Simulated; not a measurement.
Born–Oppenheimer molecular dynamics of CS2Si (4 atoms, charge 0, multiplicity 1). It starts from a relaxed structure.

Computed with RKS B3LYP-D4/def2-SVP.

* ensemble: NVT, Langevin thermostat
* time step: 1 fs
* steps asked: 250
* set temperature: 200 K
* friction: 0.05 /fs
* seed: 900336

Frames 10 fs apart, positions in Å, forces in eV/Å.

Velocities at 0.0 fs (Å/ps):

```
S 0.28 -2.16 3.14
C -4.22 -0.38 -1.02
Si -0.46 4.07 -2.50
S 1.70 -1.26 -0.57
```

```xyz
4
Properties=species:S:1:pos:R:3:forces:R:3 time_fs=0.0 energy_less_start_eV=0.000 T=150
S 1.765 -0.496 1.579 0.00 0.00 0.00
C 0.586 -0.354 0.586 0.01 0.00 0.01
Si -0.409 0.837 -0.603 -0.02 -0.01 -0.01
S -1.942 0.013 -1.562 0.01 0.01 0.01
4
Properties=species:S:1:pos:R:3:forces:R:3 time_fs=10.0 energy_less_start_eV=0.075 T=49
S 1.766 -0.511 1.607 -1.86 0.29 -1.62
C 0.561 -0.344 0.566 1.90 -0.22 1.63
Si -0.416 0.864 -0.621 0.20 -0.03 0.17
S -1.925 -0.003 -1.556 -0.24 -0.04 -0.18
4
Properties=species:S:1:pos:R:3:forces:R:3 time_fs=20.0 energy_less_start_eV=0.005 T=236
S 1.738 -0.503 1.602 0.34 0.00 0.28
C 0.594 -0.317 0.592 -0.39 -0.01 -0.32
Si -0.400 0.855 -0.626 0.22 0.10 0.14
S -1.930 0.000 -1.544 -0.16 -0.09 -0.10
4
Properties=species:S:1:pos:R:3:forces:R:3 time_fs=30.0 energy_less_start_eV=0.037 T=358
S 1.715 -0.489 1.580 0.57 -0.02 0.45
C 0.577 -0.209 0.592 -0.53 -0.30 -0.28
Si -0.369 0.855 -0.647 -0.51 0.14 -0.48
S -1.951 -0.010 -1.552 0.48 0.18 0.31
4
Properties=species:S:1:pos:R:3:forces:R:3 time_fs=40.0 energy_less_start_eV=0.067 T=167
S 1.705 -0.486 1.573 -0.87 0.38 -0.79
C 0.536 -0.150 0.580 1.04 -0.80 1.15
Si -0.355 0.877 -0.687 -0.69 0.15 -0.67
S -1.937 -0.035 -1.565 0.52 0.27 0.31
4
Properties=species:S:1:pos:R:3:forces:R:3 time_fs=50.0 energy_less_start_eV=0.037 T=257
S 1.660 -0.482 1.574 0.37 0.01 0.26
C 0.529 -0.116 0.602 -0.34 -0.27 -0.09
Si -0.366 0.923 -0.702 -0.41 0.05 -0.41
S -1.917 -0.055 -1.550 0.38 0.21 0.24
4
Properties=species:S:1:pos:R:3:forces:R:3 time_fs=60.0 energy_less_start_eV=0.044 T=317
S 1.631 -0.479 1.555 0.61 -0.15 0.47
C 0.497 -0.076 0.613 -0.58 0.02 -0.36
Si -0.364 0.977 -0.730 -0.59 -0.24 -0.41
S -1.916 -0.073 -1.530 0.56 0.37 0.30
4
Properties=species:S:1:pos:R:3:forces:R:3 time_fs=70.0 energy_less_start_eV=0.037 T=206
S 1.626 -0.475 1.516 -0.27 0.12 -0.24
C 0.461 -0.029 0.598 0.39 -0.18 0.39
Si -0.371 1.026 -0.766 -0.43 -0.23 -0.26
S -1.917 -0.066 -1.492 0.32 0.28 0.11
4
Properties=species:S:1:pos:R:3:forces:R:3 time_fs=80.0 energy_less_start_eV=0.040 T=90
S 1.630 -0.456 1.489 0.80 -0.28 0.59
C 0.485 -0.014 0.589 -0.78 0.31 -0.56
Si -0.397 1.050 -0.784 -0.03 -0.10 0.01
S -1.919 -0.067 -1.468 0.00 0.06 -0.04
4
Properties=species:S:1:pos:R:3:forces:R:3 time_fs=90.0 energy_less_start_eV=0.049 T=183
S 1.666 -0.444 1.481 -0.75 0.28 -0.64
C 0.498 -0.011 0.543 0.78 -0.14 0.62
Si -0.412 1.085 -0.795 -0.02 -0.24 0.10
S -1.920 -0.074 -1.447 -0.02 0.10 -0.08
4
Properties=species:S:1:pos:R:3:forces:R:3 time_fs=100.0 energy_less_start_eV=0.050 T=173
S 1.700 -0.446 1.457 0.08 0.02 0.01
C 0.553 -0.019 0.526 -0.14 0.17 -0.12
Si -0.438 1.117 -0.777 0.41 -0.03 0.33
S -1.898 -0.054 -1.448 -0.36 -0.16 -0.22
4
Properties=species:S:1:pos:R:3:forces:R:3 time_fs=110.0 energy_less_start_eV=0.060 T=107
S 1.719 -0.466 1.439 -0.38 0.27 -0.39
C 0.597 -0.004 0.477 0.25 -0.13 0.25
Si -0.445 1.140 -0.777 0.57 0.13 0.38
S -1.891 -0.037 -1.453 -0.44 -0.27 -0.24
```

Of the whole run (250 fs, mean temperature of the second half 231 K): The mean temperature of the second half is 16 % above the set value. A run of 0.25 ps of so small a system gives no equilibrium averages.

Run time: 5.6 min on 1 thread of Arm Neoverse V1, on a shared host, peak memory 0.11 GiB.
